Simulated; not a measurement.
Reaction (formal exchange of groups at the Si–H bond): `BC[SiH3]` + `CCC(C)CO` → `BC[SiH2]CC` + `CCCO`

Isolated molecules relaxed with PBE0-D4/def2-TZVP; ΔE leaves out vibrations. CCSD(T)/CBS is the MP2 limit (def2-TZVPP, def2-QZVPP) plus CCSD(T) − MP2 in def2-TZVPP, frozen cores. DFT in def2-TZVPP. Each species was taken in one conformer, which may not be the lowest.

```csv
level,ΔE (eV)
PBE,-0.35
r2SCAN,-0.34
MP2/def2-QZVPP,-0.29
HF/CBS(def2),-0.31
```

Problem. What does CCSD(T)/CBS give? (Estimate.)

Solution. The calculation gave: -0.29 eV. The listed levels differ from it by -0.06, -0.05, 0.00, -0.02 eV.

Largest T1 diagnostic among the species: 0.011.

CCSD(T)/CBS has its own doubt, a few kJ/mol and more with outer-core shells, so smaller differences from it don't rank the levels.

Wall times of runs on species here: PBE0-D4/def2-TZVP vibrational analysis (2 runs), 96 s to 2.4 min each. They ran on 2 threads of Arm Neoverse V1 (where recorded). Some shared hosts; development build.
